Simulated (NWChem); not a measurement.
```json
[
 {"": "A", "SMILES": "C=C(F)[Si@@H](O)F", "formula": "C2H4F2OSi", "geometry optimised at": "B3LYP/6-31G* (spherical d)"},
 {"": "B", "SMILES": "[Cl][PbH]", "formula": "PbHCl, singlet", "geometry optimised at": "PBE0/def2-SVP"},
 {"": "C", "SMILES": "[CH3][Al]([OH])[I]", "formula": "CH4AlIO", "geometry optimised at": "PBE0/def2-SVP"},
 {"": "D", "SMILES": "[F][W](=[NH])(=[S])[F]", "formula": "WNHSF2", "geometry optimised at": "PBE0/def2-SVP"}
]
```

### Question
Rank by dipole moment, lowest first, as NWChem gives it at KT2/def2-SVP; def2 core potentials past Kr. Flexible species stand in one conformer each, which need not be the lowest.

### Answer
C (0.93 D), A (1.44 D), D (1.80 D), B (3.30 D)
